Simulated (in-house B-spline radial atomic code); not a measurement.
# RPA and G0W0 on LDA exchange-only: the protactinium ion Pa⁸⁺

Configuration [Xe] 4f14 5d10 6s2 6p3, highest spin, mean-field start LDA exchange-only. Computed with a B-spline radial code for spherical atoms: all electrons, scalar-relativistic (spin-free one-electron X2C), finite nucleus, each spin shell either full or empty, empty states to l = 9 with an (l + 1/2)⁻⁴ tail; G0W0 by contour deformation at full frequency.

Without the two-electron picture change, the correlation of inner shells comes somewhat too large for so heavy an element.

Spin-orbit coupling, left out, splits p levels strongly here.

Command:
```bash
python run_gw.py task.json out
```
Settings (radii: box in bohr, nucleus in fm):
```
Z                        91
electrons                83
configuration            [Xe] 4f14 5d10 6s2 6p3
hamiltonian              x2c
method                   lda,
lmax                     9
rms_radius               5.69952
spin_polarised           True
box_radius               7.7
intervals                65
```

Time taken, with all properties: 13 s on 1 thread of Arm Neoverse N1 (shared host).

Energies (hartree):

| term | value |
| --- | --- |
| mean-field total | -27176.33472 |
| Hartree-Fock functional on these orbitals | -27193.83607 |
| direct second order | -8.6444 |
| second-order exchange | 2.138 |
| SOSEX correction | 2.0306 |

Q: What is the RPA correlation energy, and what remains with SOSEX?

A: RPA gives -7.7064 hartree (-2.53 eV per electron); RPA + SOSEX gives -5.6759, and the second-order doubles -6.5064 hartree (no singles). RPA lacks exchange-type terms and so overcorrelates at short range.

Quasi-particle levels (eV):

```csv
level,occupied,mean field,Σx - vxc,Σc,QP weight,G0W0
6p up,yes,-110.09,-7.70,?,?,?
6s down,yes,-134.28,-5.56,-3.22,0.967,-143.06
6p down,no,-106.19,7.01,-3.14,0.941,-102.33
```

G0W0 = mean field + (Σx - vxc) + Σc, with Σc (partial-wave tail included) taken at the quasi-particle energy. Only the outer levels were computed. Levels of low weight are left out.

Q: Where does G0W0 put 6p up?

A: At -118.49 eV, with Σc = -0.71 eV and a quasi-particle weight of 0.913. The tabulated removal energy is 111 ± 2.2 eV (NIST, tabulated theory); the calculation leaves out spin-orbit coupling, Breit and QED terms, and what these don't explain is the method's own error.
